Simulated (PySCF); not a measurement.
These compounds are isomers of formula C7H7F3N2.

A. `CCc1nnccc1C(F)(F)F`
B. SMILES C=CCn1nccc1C(F)(F)F
C. SMILES C=CC(C=C)=N/N=C/C(F)(F)F

Spectrum 1. ¹H NMR (300 MHz, computed): δ 6.68 (m, 1H), 6.57 (m, 1H), 6.43 (m, 1H), 6.23 (m, 1H), 6.03 (m, 1H), 6.01 (m, 1H), 5.91 (m, 1H). ¹³C{¹H} NMR (computed): δ 135.6 (CH), 132.7 (CH), 130.7 (CH2), 130.2 (C), 127.5 (CH2), 125.5 (C), 113.7 (CH).

Spectrum 2. ¹H NMR (300 MHz, computed): δ 9.73 (d, 1H), 7.61 (m, 1H), 3.52 (q, 2H), 1.49 (t, 3H). ¹³C{¹H} NMR (computed): δ 168.0 (C), 153.6 (CH), 133.6 (C), 130.8 (C), 126.0 (CH), 32.8 (CH2), 19.4 (CH3).

Spectrum 3. ¹H NMR (300 MHz, computed): δ 7.56 (m, 1H), 6.91 (m, 1H), 6.10 (m, 1H), 5.90 (m, 1H), 5.67 (m, 1H), 5.10 (d, 2H). ¹³C{¹H} NMR (computed): δ 142.2 (CH), 140.4 (CH), 136.8 (C), 130.5 (C), 128.5 (CH2), 116.9 (CH), 59.1 (CH2).

[PySCF 2.14.0 with density-fitted response routines: NMR shieldings at PBE0/pcSseg-1/GIAO; structure optimised with GFN2-xTB; in vacuum; non-relativistic; one averaged value for each set of equivalent atoms; one conformer]

Scale: TMS for ¹H (σ = 31.72 ppm) and ¹³C (σ = 186.93 ppm) (reference shieldings calculated alike). Splittings of carbon signals by F and P are missing where no couplings were computed. Where no couplings were computed, multiplicities follow the n + 1 count of equivalent neighbours, and m marks all less simple cases (inequivalent or close neighbours, rings, F or P nearby). Shifts are as computed. Against solution values, carbons near 30 ppm lie about +3 ppm off and those near 130 ppm about +5 ppm. Of 1211 compounds with measured shifts, 218 miss one by over three times the rms of a fit or turn the order of signals round; such compounds aren't used in these exercises.

Which spectrum belongs to which compound?

Answers

1–C, 2–A, 3–B.

- Spectrum 1 (C): 7 ¹³C signals; δC 135.6 is an alkene CH; δC 132.7 is an alkene CH.
- Spectrum 2 (A): 7 ¹³C signals; δC 153.6 is an aromatic CH next to a ring nitrogen; δC 133.6 is a CF3 carbon.
- Spectrum 3 (B): 7 ¹³C signals; δC 142.2 is an alkene CH; δC 140.4 is an aromatic CH next to a ring nitrogen.

Time and hardware: 3 timed runs behind this (PBE0/pcSseg-1 NMR shielding; inputs of 19 atoms) needed 54 s to 2.7 min of wall time each, on one thread of Arm Neoverse V2 (where recorded). Some hosts were shared with other jobs, which can slow a run.
